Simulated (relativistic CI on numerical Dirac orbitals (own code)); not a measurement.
# Slater and spin-orbit integrals, Rg74+

These numbers are calculated, not measured: Dirac-Coulomb-Breit CI, orbitals from a KLI potential per configuration, a model potential for QED, unscaled Slater integrals (own radial code, finite nucleus).

Slater integrals F^k, G^k are unscaled and averaged over j, outside the closed core [Ar] 3d10; ζ comes from projecting the Hamiltonian with its Breit term on Σ l·s of the shell.

- 4s2.4p6.4d: ζ(4d) = 504870 cm⁻¹; <r>(4d) = 0.2337, <r^2>(4d) = 0.06268 (bohr units).
- 4s2.4p6.4f: ζ(4f) = 114680 cm⁻¹; <r>(4f) = 0.2123, <r^2>(4f) = 0.05066 (bohr units).
- 4s2.4p5.4d2: ζ(4p) = 4.7101e+06, F^2(4d,4d) = 422560, F^4(4d,4d) = 287860, F^2(4p,4d) = 420690, G^1(4p,4d) = 511250, G^3(4p,4d) = 327960, ζ(4d) = 504090 cm⁻¹; <r>(4p) = 0.2317, <r^2>(4p) = 0.06138, <r>(4d) = 0.2337, <r^2>(4d) = 0.06268 (bohr units).

(1) Give the Racah parameters of the d shell in 4s2.4p5.4d2.

Averages of the first 10 configurations, taken without configuration mixing, which lowers the lowest level and can move excited configurations by several eV; other configurations of the list can lie among them:

```tsv
Configuration	Parity	States	Average energy above the lowest level (eV)
4s2.4p6.4d	even	10	96.2
4s2.4p6.4f	odd	14	541.8
4s2.4p5.4d2	odd	270	791.5
4s2.4p5.4d.4f	even	840	1232.8
4s.4p6.4d2	even	90	1612.9
4s.4p6.4d.4f	odd	280	2054.3
4s2.4p6.5s	even	2	1579.7
4s2.4p6.5p	odd	6	1952.1
4p6.4d3	even	120	3138.4
4p5.4d4	odd	1260	3828.9
```

Answers

(1) B = F²/49 − 5F⁴/441 = 5360 cm⁻¹ and C = 35F⁴/441 = 22846 cm⁻¹.

The calculation behind this needed 1.1 s on one thread of Intel Xeon 6975P-C (Granite Rapids). The host was shared with other jobs.
